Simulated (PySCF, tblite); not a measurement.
Isomers of C7H6FNSi. Calculated harmonic vibrations of the isolated species, GFN2-xTB (tblite), most abundant isotopes, no scaling. Errors from tens to a few hundred cm⁻¹ against measured bands are possible. Modes of hydrogen on silicon can be 10 to 20 % off. One conformer each.

Electronic energies: PBE0/pcSseg-1 single points on the GFN2-xTB geometries (PySCF, gas phase).

```csv
SMILES,"electronic energy, lowest = 0 (kcal/mol)"
N#C/C=C1C=C/C(=C\F)[SiH2]/1,0.0
N#C[SiH2]/C=C1C=CC\1=C/F,29.9
N#C/C=C1C=C/C(=C/F)[SiH2]\1,0.0
N#CC#C[C@@H]1C=C[C@@H](F)[SiH2]1,30.9
N#C[SiH2]/C=C1C=CC/1=C\F,31.2
C=C[SiH2]/C(F)=C/C#CC#N,44.4
```

Question: How do GFN2-xTB zero-point energies change the relative energies?

Answer: 
| SMILES | ZPE (kcal/mol) | of it from modes above 1550 cm⁻¹ | electronic (kcal/mol) | with ZPE, lowest = 0 (kcal/mol) | lowest mode (cm⁻¹) | rings |
| --- | --- | --- | --- | --- | --- | --- |
| N#C/C=C1C=C/C(=C/F)[SiH2]\1 | 64.4 | 34.3 | 0.0 | 0.0 | 41 | 1 |
| N#C/C=C1C=C/C(=C\F)[SiH2]/1 | 64.4 | 34.3 | 0.0 | 0.0 | 41 | 1 |
| N#C[SiH2]/C=C1C=CC\1=C/F | 63.5 | 32.5 | 29.9 | 29.0 | 11 | 1 |
| N#CC#C[C@@H]1C=C[C@@H](F)[SiH2]1 | 64.3 | 32.8 | 30.9 | 30.8 | 21 | 1 |
| N#C[SiH2]/C=C1C=CC/1=C\F | 63.6 | 32.6 | 31.2 | 30.3 | 37 | 1 |
| C=C[SiH2]/C(F)=C/C#CC#N | 62.3 | 35.2 | 44.4 | 42.2 | 28 | 0 |

The zero-point energies span 2.1 kcal/mol, from `C=C[SiH2]/C(F)=C/C#CC#N` to `N#C/C=C1C=C/C(=C\F)[SiH2]/1`. The lowest isomer stays, but the order above it changes.

Question: And how do the electronic energies of GFN2-xTB itself compare?

Answer: `N#C/C=C1C=C/C(=C/F)[SiH2]\1` 0.0; `N#C/C=C1C=C/C(=C\F)[SiH2]/1` 0.8; `N#C[SiH2]/C=C1C=CC\1=C/F` 35.1; `N#CC#C[C@@H]1C=C[C@@H](F)[SiH2]1` 18.3; `N#C[SiH2]/C=C1C=CC/1=C\F` 35.7; `C=C[SiH2]/C(F)=C/C#CC#N` 44.6 kcal/mol, lowest = 0. Against the energies above, taken from the same isomer `N#C/C=C1C=C/C(=C/F)[SiH2]\1`, the largest difference is 12.6 kcal/mol.

Question: What do entropy and thermal enthalpy add at 298.15 K and 1 bar (rigid rotor, harmonic oscillator, one conformer each)?

Answer: 
```csv
SMILES,point group,symmetry number,S (cal/(mol K)),H − H(0) (kcal/mol),ZPE + H − H(0) − TS (kcal/mol)
N#C/C=C1C=C/C(=C/F)[SiH2]\1,Cs,1,100.1,7.09,41.7
N#C/C=C1C=C/C(=C\F)[SiH2]/1,Cs,1,100.4,7.10,41.6
N#C[SiH2]/C=C1C=CC/1=C\F,C1,1,104.9,7.52,39.8
C=C[SiH2]/C(F)=C/C#CC#N,C1,1,113.7,8.33,36.7
```

Not tabulated: `N#C[SiH2]/C=C1C=CC\1=C/F` (lowest mode only 10 cm⁻¹); `N#CC#C[C@@H]1C=C[C@@H](F)[SiH2]1` (lowest mode only 21 cm⁻¹).

Wall-clock times with 16 atoms in the input: PBE0/pcSseg-1 NMR shielding in PySCF (6 runs), 50 to 94 s each. They ran on one thread of various Arm Neoverse and Intel Xeon processors. The times give a sense of scale. The hosts were shared with other jobs.
